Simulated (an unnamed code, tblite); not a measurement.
Forces on NaC4⁺ at its r2SCAN-D4/def2-SVP geometry. Charge 1, multiplicity 1.

The xTB rows come from tblite. The restricted singlet is unstable towards broken spin symmetry in Hartree–Fock (as tested in another run); at PBE-D4/def2-TZVP this wasn't settled. At PBE-D4/def2-TZVP an occupied level of the charge 1 singlet lies above an empty one (by up to 0.33 eV), so this SCF solution is probably not the lowest. The geometry of the singlet was relaxed on an unsound state (an occupied level 0.01 eV above an empty one). Another isomer (singlet) lies 0.47 eV lower at PBE0-D4/def2-TZVP; other spin states weren't run for this one.

GFN1-xTB (tblite), largest force 3.96 eV/Å:

```xyz
5
positions Å, forces eV/Å
Na    3.384    0.789    0.587   -0.126   -0.026   -0.034
C    -1.462   -0.308   -0.359   -3.821   -0.975   -0.399
C    -0.217   -0.037   -0.080    2.407    0.419    0.872
C    -2.734   -0.691   -0.304    3.607    1.026    0.038
C     1.029    0.247    0.155   -2.066   -0.443   -0.476
```

GFN2-xTB (tblite), largest force 3.83 eV/Å:

```
Na -0.079 -0.013 -0.031
C -3.662 -0.921 -0.430
C 2.291 0.371 0.920
C 3.689 1.042 0.063
C -2.238 -0.479 -0.523
```

PBE-D4/def2-TZVP (unnamed code), largest force 0.20 eV/Å:

```
Na -0.082 -0.018 -0.018
C -0.107 0.010 -0.129
C 0.162 0.008 0.115
C 0.163 0.028 0.061
C -0.137 -0.029 -0.028
```

Wall times with 5 atoms in the input: PBE-D4/def2-TZVP single point in the unnamed code, 1.4 s on 4 threads, on AMD EPYC 9R45. The hosts were shared with other jobs. The unnamed code was a development build.
